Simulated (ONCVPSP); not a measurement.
## Plane-wave convergence, ONCV potential for Ge (Z = 32)

Ge, optimised norm-conserving Vanderbilt (ONCV), made with ONCVPSP 4.0.1 (PBE, fully relativistic). Core [Ar], reference 3d10 4s2 4p2. Waves: 4s: rc 1.55 bohr, ncon 4, nbas 7, qcut 5.3 1/bohr, 2 projectors, debl 2.9 Ha; 4p: rc 2.20 bohr, ncon 5, nbas 10, qcut 4.4 1/bohr, 2 projectors, debl 2.2 Ha; 3d: rc 0.75 bohr, ncon 3, nbas 7, qcut 24.7 1/bohr, 2 projectors, debl 3.7 Ha. Local part: polynomial inside 0.55 bohr (lpopt 2, dvloc0 6 Ha). Core correction: Teter function, fcfact 2.25, rcfact 1.3.

Open shells are filled in proportion to 2j + 1.

Q: For each optimised wave give the share of its norm inside rc, the residual kinetic energy above qcut (Ha) and the cutoffs (Ha) for errors of 10, 1, 0.1 and 0.01 mHa per electron.

A:

```json
{"wave": "4s", "norm inside rc": "0.251", "residual KE": "4.9e-05", "10 mHa": "6.3", "1 mHa": "9.0", "0.1 mHa": "11.8", "0.01 mHa": "47.5"}
{"wave": "s projector 2", "norm inside rc": "0.098", "residual KE": "2.5e-03", "10 mHa": "11.2", "1 mHa": "16.0", "0.1 mHa": "37.1", "0.01 mHa": "69.1"}
{"wave": "4p j=3/2", "norm inside rc": "0.321", "residual KE": "6.1e-05", "10 mHa": "1.8", "1 mHa": "5.9", "0.1 mHa": "9.1", "0.01 mHa": "38.4"}
{"wave": "p projector 2 j=3/2", "norm inside rc": "0.141", "residual KE": "7.1e-04", "10 mHa": "6.3", "1 mHa": "9.3", "0.1 mHa": "19.4", "0.01 mHa": "49.3"}
{"wave": "4p j=1/2", "norm inside rc": "0.338", "residual KE": "6.8e-05", "10 mHa": "1.9", "1 mHa": "5.9", "0.1 mHa": "9.2", "0.01 mHa": "41.5"}
{"wave": "p projector 2 j=1/2", "norm inside rc": "0.142", "residual KE": "7.7e-04", "10 mHa": "6.2", "1 mHa": "9.3", "0.1 mHa": "20.2", "0.01 mHa": "61.6"}
{"wave": "3d j=5/2", "norm inside rc": "0.604", "residual KE": "6.9e-09", "10 mHa": "161.8", "1 mHa": "197.4", "0.1 mHa": "226.5", "0.01 mHa": "250.7"}
{"wave": "d projector 2 j=5/2", "norm inside rc": "0.043", "residual KE": "2.3e-09", "10 mHa": "133.4", "1 mHa": "175.2", "0.1 mHa": "210.2", "0.01 mHa": "238.9"}
{"wave": "3d j=3/2", "norm inside rc": "0.610", "residual KE": "7.0e-09", "10 mHa": "162.5", "1 mHa": "198.0", "0.1 mHa": "227.0", "0.01 mHa": "251.1"}
{"wave": "d projector 2 j=3/2", "norm inside rc": "0.042", "residual KE": "2.4e-09", "10 mHa": "133.9", "1 mHa": "175.7", "0.1 mHa": "210.6", "0.01 mHa": "239.3"}
```

The occupied waves need 198 Ha and 227 Ha for 1 and 0.1 mHa. Note: ghosts flagged at negative energy: s at -119.4 eV; GHOST(+) flagged for p3/2 at 68.5 eV, p1/2 at 73.8 eV. A true bound ghost makes a file unfit for plane-wave use. 2 of 4 tests not solved or not reliable.

Run time: the ONCVPSP run behind this took 7.2 s of wall time on one thread (processor not recorded).
